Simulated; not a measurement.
Reactions of `[F][AlH][CH2]S`.

Gas-phase electronic energies from the program, PBE0-D4/def2-TZVP geometries. CCSD(T)/CBS is the MP2 limit (def2-TZVPP, def2-QZVPP) plus CCSD(T) − MP2 in def2-TZVPP, frozen cores. This one scheme is used for every species. Functionals use def2-TZVPP. For Se outer-core shells are correlated without core-valence functions, which leaves a few kJ/mol of doubt a bond. Scalar relativity is left out up to krypton. Each species was taken in one conformer, which may not be the lowest. Close contacts that the SMILES don't draw, and that count in the energies: S···B 2.35 Å in `CB(C)CS`; S···Al 2.50 Å in `[CH3][AlH][CH2]S`.

```json
{"reaction": "`[F][AlH][CH2]S` + `[SiH3]OP` → `[F][AlH][PH2]` + `[SiH3]OCS`", "r2SCAN-D4 (kJ/mol)": "13", "PBE-D4 (kJ/mol)": "5", "MP2/CBS(def2) (kJ/mol)": "28", "ωB97X-V (kJ/mol)": "20"}
{"reaction": "`[F][AlH][CH2]S` + `C=N` → `C=NCS` + `[F][AlH2]`", "r2SCAN-D4 (kJ/mol)": "48", "PBE-D4 (kJ/mol)": "45", "MP2/CBS(def2) (kJ/mol)": "49", "ωB97X-V (kJ/mol)": "46"}
{"reaction": "`[F][AlH][CH2]S` + disilane → `[SiH3][SiH2]CS` + `[F][AlH2]`", "r2SCAN-D4 (kJ/mol)": "8", "PBE-D4 (kJ/mol)": "6", "MP2/CBS(def2) (kJ/mol)": "3", "ωB97X-V (kJ/mol)": "6"}
{"reaction": "`[F][AlH][CH2]S` + H₂ → `[F][AlH2]` + CH₃SH", "r2SCAN-D4 (kJ/mol)": "-17", "PBE-D4 (kJ/mol)": "-16", "MP2/CBS(def2) (kJ/mol)": "-15", "ωB97X-V (kJ/mol)": "-25"}
{"reaction": "`[F][AlH][CH2]S` + `CB(C)[SeH]` → `[F][AlH][SeH]` + `CB(C)CS`", "r2SCAN-D4 (kJ/mol)": "-60", "PBE-D4 (kJ/mol)": "-57", "MP2/CBS(def2) (kJ/mol)": "-58", "ωB97X-V (kJ/mol)": "-53"}
{"reaction": "`[F][AlH][CH2]S` + `C=CC(C)C` → `C=[CH][AlH][F]` + `CC(C)CS`", "r2SCAN-D4 (kJ/mol)": "-8", "PBE-D4 (kJ/mol)": "-7", "MP2/CBS(def2) (kJ/mol)": "-11", "ωB97X-V (kJ/mol)": "-10"}
{"reaction": "`[F][AlH][CH2]S` + `BOC(=N)Cl` → `B[O][AlH][CH2]S` + `N=C(F)Cl`", "r2SCAN-D4 (kJ/mol)": "30", "PBE-D4 (kJ/mol)": "32", "MP2/CBS(def2) (kJ/mol)": "46", "ωB97X-V (kJ/mol)": "36"}
{"reaction": "`[F][AlH][CH2]S` + `CC(C)N` → `CC(C)[NH][AlH][F]` + CH₃SH", "r2SCAN-D4 (kJ/mol)": "-101", "PBE-D4 (kJ/mol)": "-94", "MP2/CBS(def2) (kJ/mol)": "-101", "ωB97X-V (kJ/mol)": "-98"}
{"reaction": "`[F][AlH][CH2]S` + dimethylamine → `C[N](C)[AlH][F]` + CH₃SH", "r2SCAN-D4 (kJ/mol)": "-100", "PBE-D4 (kJ/mol)": "-94", "MP2/CBS(def2) (kJ/mol)": "-101", "ωB97X-V (kJ/mol)": "-97"}
{"reaction": "`[F][AlH][CH2]S` + `C[Si@H]1C[C@H]1Cl` → `[CH3][AlH][CH2]S` + `F[Si@H]1C[C@@H]1Cl`", "r2SCAN-D4 (kJ/mol)": "43", "PBE-D4 (kJ/mol)": "45", "MP2/CBS(def2) (kJ/mol)": "54", "ωB97X-V (kJ/mol)": "51"}
```

(1) Give the CCSD(T)/CBS values in the same order. (Best estimate.)

Largest T1 diagnostic: 0.014, for `BOC(=N)Cl`.

Results:

(1) The calculation gave: 22, 49, 5, -20, -56, -11, 43, -99, -99, 52 kJ/mol.

Wall-clock times of runs on species here (2 to 15 atoms): PBE-D4/def2-TZVPP single point (27 runs), 0.1 to 24 s each on 2 to 4 threads, plus one NVIDIA H100 GPU for 2 of the runs; wB97X-V/def2-TZVPP single point (27 runs), 0.15 to 75 s each on 2 to 4 threads, plus one NVIDIA H100 GPU for 2 of the runs; PBE0-D4/def2-TZVP relaxation (27 runs), 0.15 to 73 s each on 2 to 4 threads, plus one NVIDIA H100 GPU for 2 of the runs; PBE0-D4/def2-TZVP vibrational analysis (19 runs), 0.15 s to 3.9 min each on 2 to 4 threads. They ran on various AMD EPYC, Arm Neoverse and Intel Xeon processors (where recorded). Some hosts and some GPUs were shared, and the program was a development build.
